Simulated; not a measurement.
System: H3O (charge 0, doublet). SMILES: O.[H]
Structure (B3LYP-D3(BJ)/def2-TZVP minimum search):
```xyz
4

O      0.2540     0.2696     0.0104
H     -0.6053    -0.1667    -0.0041
H      0.8995    -0.4438    -0.0240
H     -2.3263    -1.5462    -0.0550
```
Charge 0, spin multiplicity 2.

Property: vertical electron affinity (to the singlet state of charge -1; a negative value means that the extra electron is unbound and the number depends on the basis; each state is the SCF solution reached for its spin), in eV. Valence correlation only, unless marked. UHF or UKS for open shells. Spin-orbit coupling is left out. Non-relativistic. Anions need diffuse functions: aug- sets have them; def2-D sets add few. Basis-set limits of correlation are two-point, X^-3; Hartree-Fock from the larger set.

```
level                                 program  vertical electron affinity (eV)  minus last row
------------------------------------  -------  -------------------------------  --------------
CAM-B3LYP/def2-TZVPD                  unnamed                             1.23           -0.09
MP2/aug-cc-pVDZ                       unnamed                             0.94           -0.38
MP2/aug-cc-pVTZ                       unnamed                             1.04           -0.28
SCS-MP2/aug-cc-pVQZ                   unnamed                             1.21           -0.11
CCSD/CBS(aug-cc-pVTZ,aug-cc-pVQZ)     unnamed                             1.30           -0.02
CCSD(T)/def2-SVPD                     unnamed                             0.69           -0.63
CCSD(T)/CBS(aug-cc-pVTZ,aug-cc-pVQZ)  unnamed                             1.32            0.00
```
